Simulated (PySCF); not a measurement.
Members of one family of related compounds. Method: TDDFT wB97X-D/def2-SVPD, vertical, gas phase, core orbitals frozen in the response in PySCF. Geometries: PBE0-D3(BJ)/def2-SVP; one conformer of each isolated species. Triplets are in the Tamm–Dancoff approximation. Relativistic effects are left out although some hold elements past zinc.

Task: Rank by computed HOMO energy, lowest first.
A. `C/N=C\[SiH2][O][GeH3]`
B. `ClC(Cl)(Cl)[SiH2][O][GeH3]`
C. `C=CC[SiH2][O][GeH3]`
D. `[GeH3][O][SiH2]c1ccccc1`

Result: B (-10.23 eV), D (-9.07 eV), C (-8.89 eV), A (-8.68 eV).

```csv
SMILES,HOMO (eV),first f ≥ 0.01 (nm),α (au),LUMO (eV),T1 (eV),f (S1),S1 mainly
ClC(Cl)(Cl)[SiH2][O][GeH3],-10.23,169,110.1,0.77,5.67,0.006,H→L (88%)
[GeH3][O][SiH2]c1ccccc1,-9.07,206,126.6,1.05,4.12,0.001,H-1→L (54%)
C=CC[SiH2][O][GeH3],-8.89,187,97.8,1.47,4.36,0.213,H→L (69%)
C/N=C\[SiH2][O][GeH3],-8.68,181,92.5,0.87,3.36,0.000,H→L (95%)
```

H and L stand for HOMO and LUMO.

Timing: 4 timed runs behind this (TDDFT wB97X-D/def2-SVPD; inputs of 12 to 19 atoms) needed 58 s to 10 min of wall time each, on one thread of various AMD EPYC and Arm Neoverse processors. The hosts were shared with other jobs.
